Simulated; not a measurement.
All-electron atom: Sn V in [Ar] 3d10 4p6 4d10 5p2 (not the ground configuration).

Method: Dirac Kohn-Sham, PBE, spin-unpolarised, spherical densities, point nucleus; open shells fill j = l - 1/2 first; computed with a radial shooting solver on a logarithmic mesh with Libxc functionals.

Energy parts (eV):
| part | energy |
|---|---|
| total | -167754.416 |
| kinetic | 176622.812 |
| electron-nucleus | -404389.883 |
| Hartree | 64440.511 |
| exchange-correlation | -4427.856 |

Orbitals (lengths in bohr, moments of r in powers of bohr):
| orbital | occ. | eigenvalue (eV) | <r^4> | small-component weight |
|---|---|---|---|---|
| 1s1/2 | 2 | -29065.85 | 3.405e-06 | 3.37e-02 |
| 2s1/2 | 2 | -4443.701 | 0.0005911 | 7.14e-03 |
| 2p1/2 | 2 | -4155.349 | 0.0003810 | 7.16e-03 |
| 2p3/2 | 4 | -3924.623 | 0.0004479 | 6.84e-03 |
| 3s1/2 | 2 | -911.3982 | 0.02636 | 2.07e-03 |
| 3p1/2 | 2 | -794.2502 | 0.02556 | 2.01e-03 |
| 3p3/2 | 4 | -752.0651 | 0.02900 | 1.92e-03 |
| 3d3/2 | 4 | -545.0443 | 0.02471 | 1.81e-03 |
| 3d5/2 | 6 | -536.3336 | 0.02571 | 1.78e-03 |
| 4s1/2 | 0 | -195.0612 | 0.7882 | 5.78e-04 |
| 4p1/2 | 2 | -155.4114 | 1.001 | 5.22e-04 |
| 4p3/2 | 4 | -147.3942 | 1.133 | 4.96e-04 |
| 4d3/2 | 4 | -83.9763 | 2.276 | 3.73e-04 |
| 4d5/2 | 6 | -82.7441 | 2.368 | 3.66e-04 |
| 4f5/2 | 0 | -23.3207 | 53.44 | 1.00e-04 |
| 4f7/2 | 0 | -23.2801 | 54.01 | 9.93e-05 |
| 5p1/2 | 2 | -42.3596 | 38.09 | 1.05e-04 |
| 5p3/2 | 0 | -41.1082 | 42.16 | 1.00e-04 |

The highest occupied level is 5p1/2 at -42.360 eV. The configuration is held as typed, so some empty levels lie below it. The density falls to 0.001 e/bohr^3 at r = 3.56 bohr.

Cost: the calculation behind this needed 0.14 s of wall time on one thread (processor not recorded).
